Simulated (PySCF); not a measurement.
The vertical singlet excitations below were computed for one of the candidates. Method used: TDDFT wB97X-D/def2-SVPD, vertical, gas phase, core orbitals frozen in the response in PySCF. Geometries: PBE0-D3(BJ)/def2-SVP, one conformer each.

```tsv
state	E (eV)	f	main configurations (H = HOMO, L = LUMO)
S1	5.08	0.114	H→L (91%)
S2	5.24	0.0000	H-1→L (60%), H→L+1 (39%)
S3	6.37	0.494	H→L+1 (59%), H-1→L (38%)
S4	6.40	0.534	H-1→L+1 (91%)
S5	6.93	0.0000	H-2→L (96%)
S6	6.96	0.010	H→L+2 (86%)
S7	7.23	0.0000	H-1→L+2 (64%), H→L+3 (27%)
S8	7.31	0.0001	H-3→L (80%), H-2→L+1 (15%)
S9	7.52	0.023	H-2→L+1 (59%), H→L+4 (20%), H-3→L (14%)
S10	7.58	0.042	H→L+4 (69%), H-2→L+1 (22%)
```

Triplets computed (Tamm–Dancoff): 3.12, 3.81, 4.58, 5.16 eV.

Question: Which candidate is it?
A. `C=C1C(=C)C=C1`
B. `CC1=CC=CC=C1`
C. `C1C[C@H]2C[C@@H]12`

Answer: A. Its S1, at 5.08 eV, is the lowest among the candidates; the nearest of the others has S1 at 5.40 eV. S1 is HOMO→LUMO (91%). Löwdin shares by element: HOMO carbon 68% or more (atoms not listed hold the other 32%); LUMO carbon 74% or more (atoms not listed hold the other 26%). At the same level the other candidates give, for their lowest levels:
- `Cc1ccccc1`: 5.40 eV (f 0.002); 6.10 eV (f 0.018); 7.00 eV (f 0.503); 7.04 eV (f 0.740); 7.23 eV (f 0.002); T1 4.16 eV; HOMO -8.72, LUMO 1.49 eV
- `C1C[C@H]2C[C@@H]12`: 7.59 eV (f 0.003); 7.96 eV (f 0.006); 8.25 eV (f 0.081); 8.28 eV (f 0.000); 8.37 eV (f 0.013); T1 7.50 eV; HOMO -9.24, LUMO 2.62 eV

Run times: 3 timed runs behind this (TDDFT wB97X-D/def2-SVPD; inputs of 12 to 15 atoms) took 33 to 96 s of wall time each, on one thread (processor not recorded).
